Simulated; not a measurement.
Species: Ba II. Configuration: [Xe] 6s1. Method: Dirac Kohn-Sham, exchange-only LDA, spin-unpolarised, spherical densities, finite nucleus; Fermi nuclear charge, rms radius 4.8378 fm; computed with a radial shooting solver on a logarithmic mesh with Libxc functionals.

Normalised radial functions P(r) = r R(r) (large component), r in bohr:

```
   r/bohr * 4p3/2, o 5d3/2 (the largest magnitude, 1.36, reaches the edge; | marks zero, & curves that meet)
 0.001661                             &
 0.002621                             &
 0.004168                             &
 0.006576                             o*
  0.01046                             o *
   0.0165                             o  *
  0.02604                             o     *
  0.04141                             o        *
  0.06533                             |o        *
   0.1039                             | o*
   0.1639                  *          |  o
   0.2607                *            | o
   0.4114                          o  |         *
   0.6542                        o    |                          *
    1.032                             |o              *
    1.642                             |  *     o
     2.59                             *           o
    4.119                             *       o
      6.5                             *  o
    10.34                             &
```

4p3/2: eigenvalue -179.80 eV, 2 radial nodes at r = 0.114, 0.351 bohr, <r> = 0.725 bohr, 90 % of the charge inside 1.06 bohr. 5d3/2 (empty): eigenvalue -6.273 eV, 2 radial nodes at r = 0.312, 0.991 bohr, <r> = 3.18 bohr, 90 % of the charge inside 4.98 bohr.

The calculation behind this needed 0.16 s on one thread (processor not recorded).
